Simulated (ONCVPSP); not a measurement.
# LDA (Perdew-Zunger) ONCV dataset for phosphorus (P), non-relativistic all-electron reference.

The input file (ONCVPSP 4.0.1):

```
# ATOM AND REFERENCE CONFIGURATION
# atsym  z   nc   nv     iexc    psfile
  P 15.00    3    2        3      upf
#
#   n    l    f
    1    0    2.00
    2    0    2.00
    2    1    6.00
    3    0    2.00
    3    1    3.00
#
# PSEUDOPOTENTIAL AND OPTIMIZATION
# lmax
    2
#
#   l,   rc,      ep,       ncon, nbas, qcut
    0    1.70    0.00    4    9    4.00
    1    1.95    0.00    4    9    5.00
    2    1.85    0.21    4    7    4.90
#
# LOCAL POTENTIAL
# lloc, lpopt,  rc(5),   dvloc0
    0    5    1.70    0.00
#
# VANDERBILT-KLEINMAN-BYLANDER PROJECTORs
# l, nproj, debl
    0    0    1.70
    1    2    1.40
    2    2    1.70
#
# MODEL CORE CHARGE
# icmod, fcfact, rcfact
    3    2.75    1.05
#
# LOG DERIVATIVE ANALYSIS
# epsh1, epsh2, depsh
   -2.00    5.00    0.02
#
# OUTPUT GRID
# rlmax, drl
    6.00    0.01
#
# TEST CONFIGURATIONS
# ncnf
    4
# nvcnf
#   n    l    f
    2
    3    0    2.00
    3    1    2.00
#
    2
    3    0    2.00
    3    1    1.00
#
    2
    3    0    2.00
    3    1    0.00
#
    2
    3    0    2.00
    3    1    2.50
#
```

Command:

```bash
oncvpspnr.x < P.dat > P.out
```

Output (shortened: citation, most of the input echo, consistency checks and plot data are left out):

```
ONCVPSP  (Optimized Norm-Conservinng Vanderbilt PSeudopotential)
scalar-relativistic version 4.0.1

#   n    l    f        energy (Ha)
    1    0    2.00    -7.6062195E+01
    2    0    2.00    -6.3289909E+00
    2    1    6.00    -4.5763090E+00
    3    0    2.00    -5.1248168E-01
    3    1    3.00    -2.0628334E-01

Reference configufation results
  iterations    23
  all-electron total energy (Ha)   -3.39939532D+02

Begin loop to  construct optimized pseudo wave functions
and semi-local pseudopoentials for all angular momenta

Calculating optimized projector #   1

 for l=   0

    Fraction of norm inside rc  0.448329
    Optimizing pswf for qcut=   3.99 a_B^-1,  ecut=   7.97 Ha
    Residual kinetic energy error=  1.86D-03 Ha

    Energy error per electron        Cutoff
         Ha          eV             Ha
         0.01000     0.27211        5.67
         0.00100     0.02721       10.11
         0.00010     0.00272       69.83
         0.00001     0.00027       84.14

   Wellstate for l =  1  n =  4
     eigenvalue =   1.1937
     asymptotic potential =   1.6937
     half-point radius =  3.1250

Calculating optimized projector #   1

 for l=   1

    Fraction of norm inside rc  0.393882
    Optimizing pswf for qcut=   5.00 a_B^-1,  ecut=  12.52 Ha
    Residual kinetic energy error=  1.12D-05 Ha

    Energy error per electron        Cutoff
         Ha          eV             Ha
         0.01000     0.27211        3.07
         0.00100     0.02721        4.46
         0.00010     0.00272        8.63
         0.00001     0.00027       13.16

Calculating optimized projector #   2

 for l=   1

    Fraction of norm inside rc  0.258671
    Optimizing pswf for qcut=   5.00 a_B^-1,  ecut=  12.52 Ha
    Residual kinetic energy error=  3.29D-05 Ha

    Energy error per electron        Cutoff
         Ha          eV             Ha
         0.01000     0.27211        4.46
         0.00100     0.02721        5.91
         0.00010     0.00272        9.89
         0.00001     0.00027       23.51

   Wellstate for l =  2  n =  3
     eigenvalue =   0.2100
     asymptotic potential =   0.7100
     half-point radius =  5.3034

   Wellstate for l =  2  n =  5
     eigenvalue =   1.9100
     asymptotic potential =   2.4100
     half-point radius =  4.4137

Calculating optimized projector #   1

 for l=   2

    Fraction of norm inside rc  0.175476
    Optimizing pswf for qcut=   4.91 a_B^-1,  ecut=  12.06 Ha
    Residual kinetic energy error=  1.19D-03 Ha

    Energy error per electron        Cutoff
         Ha          eV             Ha
         0.01000     0.27211        7.89
         0.00100     0.02721       12.43
         0.00010     0.00272       41.61
         0.00001     0.00027       50.90

Calculating optimized projector #   2

 for l=   2

    Fraction of norm inside rc  0.160169
    Optimizing pswf for qcut=   4.91 a_B^-1,  ecut=  12.06 Ha
    Residual kinetic energy error=  1.84D-02 Ha

    Energy error per electron        Cutoff
         Ha          eV             Ha
         0.01000     0.27211       13.26
         0.00100     0.02721       25.49
         0.00010     0.00272       51.56
         0.00001     0.00027       61.84

Construct Vanderbilt / Kleinmman-Bylander projectors

B matrix Hermiticity error, ll=   1
   1   2    9.3318E-09

  Orthonormal projector coefficients -1.3395E+00  6.4676E-01

B matrix Hermiticity error, ll=   2
   1   2    1.2487E-08

  Orthonormal projector coefficients -6.7936E+00 -2.9173E+00

Model core correction analysis
  based on d2Exc/dn_idn_j

d2excae - all-electron derivatives

   -3.361746D-02   -2.737581D-02
   -2.737682D-02   -2.587812D-02

d2excps - pseudofunction derivatives with no core correction

   -3.849814D-02   -3.040748D-02
   -3.040965D-02   -2.776400D-02

rms 2nd derivative error    3.382555E-03

rmatch, rhocmatch    1.0471    1.1839

Teter function model core charge with specified parameters

d2excps - pseudofunction derivatives with core correction

   -3.701292D-02   -2.964711D-02
   -2.964883D-02   -2.735455D-02

rms 2nd derivative error    2.451009E-03

Pseudoatom total energy   -6.421729

Diagnostic tests using Vanderbilt-Kleinman-Bylander pseudopotentials
  1 or more projectors used as specified by nproj input data

   l    rcore       rmatch      e in        delta e   norm test  slope test

   0   1.7100854   1.7620073  -0.5124817   0.0000000   1.0000000   1.0000000

   1   1.9506231   2.0098483  -0.2062833   0.0000000   1.0000000   1.0000001
   1   1.9506231   2.0098483   1.1937167  -0.0000000   1.0000000   1.0000000

   2   1.8594715   1.9159291   0.2100000  -0.0000000   1.0000000   1.0000000
   2   1.8594715   1.9159291   1.9100000   0.0000001   1.0000000   1.0000000

 Testing for bound ghosts
   n   l    E NL Schr. Eq   E Basis Diag.   E Cutoff

   2   1       -0.206283       -0.199558    103.48

 Testing for highly-localized positive-energy ghosts
       l    <radius>/rc     E Basis Diag.   E Cutoff

Test configuration 0

   n   l     f        eae           eps        diff
   1   0  2.0000  -76.06219504
   2   0  2.0000   -6.32899095
   2   1  6.0000   -4.57630902
   3   0  2.0000   -0.51248168   -0.51248168    0.00D+00
   3   1  3.0000   -0.20628334   -0.20628334    4.15D-09

    Total energies and differences
      AE_ref= -3.39939532D+02  AE_tst= -3.39939532D+02  dif=  0.00D+00
      PS_ref= -6.42172912D+00  PS_tst= -6.42172912D+00  dif=  8.88D-16
      PSP excitation error= -8.88D-16

Test configuration 1

   n   l     f        eae           eps        diff
   1   0  2.0000  -76.46085203
   2   0  2.0000   -6.71938176
   2   1  6.0000   -4.96755621
   3   0  2.0000   -0.85414713   -0.85363245    5.15D-04
   3   1  2.0000   -0.52618539   -0.52575226    4.33D-04

    Total energies and differences
      AE_ref= -3.39939532D+02  AE_tst= -3.39578180D+02  dif=  3.61D-01
      PS_ref= -6.42172912D+00  PS_tst= -6.06052655D+00  dif=  3.61D-01
      PSP excitation error=  1.50D-04

Test configuration 2

   n   l     f        eae           eps        diff
   1   0  2.0000  -76.95222908
   2   0  2.0000   -7.19328539
   2   1  6.0000   -5.44316664
   3   0  2.0000   -1.24658789   -1.24433491    2.25D-03
   3   1  1.0000   -0.89691167   -0.89471618    2.20D-03

    Total energies and differences
      AE_ref= -3.39939532D+02  AE_tst= -3.38870322D+02  dif=  1.07D+00
      PS_ref= -6.42172912D+00  PS_tst= -5.35382058D+00  dif=  1.07D+00
      PSP excitation error=  1.30D-03

Test configuration 3

   n   l     f        eae           eps        diff
   1   0  2.0000  -77.52704186
   2   0  2.0000   -7.73973400
   2   1  6.0000   -5.99231552
   3   0  2.0000   -1.67712025   -1.67061929    6.50D-03

    Total energies and differences
      AE_ref= -3.39939532D+02  AE_tst= -3.37771333D+02  dif=  2.17D+00
      PS_ref= -6.42172912D+00  PS_tst= -4.25901624D+00  dif=  2.16D+00
      PSP excitation error=  5.49D-03

Test configuration 4

   n   l     f        eae           eps        diff
   1   0  2.0000  -76.24902272
   2   0  2.0000   -6.51271578
   2   1  6.0000   -4.76036556
   3   0  2.0000   -0.67589979   -0.67573988    1.60D-04
   3   1  2.5000   -0.35892230   -0.35880471    1.18D-04

    Total energies and differences
      AE_ref= -3.39939532D+02  AE_tst= -3.39798896D+02  dif=  1.41D-01
      PS_ref= -6.42172912D+00  PS_tst= -6.28111615D+00  dif=  1.41D-01
      PSP excitation error=  2.33D-05
```

oncvpspnr.x prints “scalar-relativistic version” in its banner although the run is non-relativistic.

The run took about 3.1 s on one core of a shared server CPU.
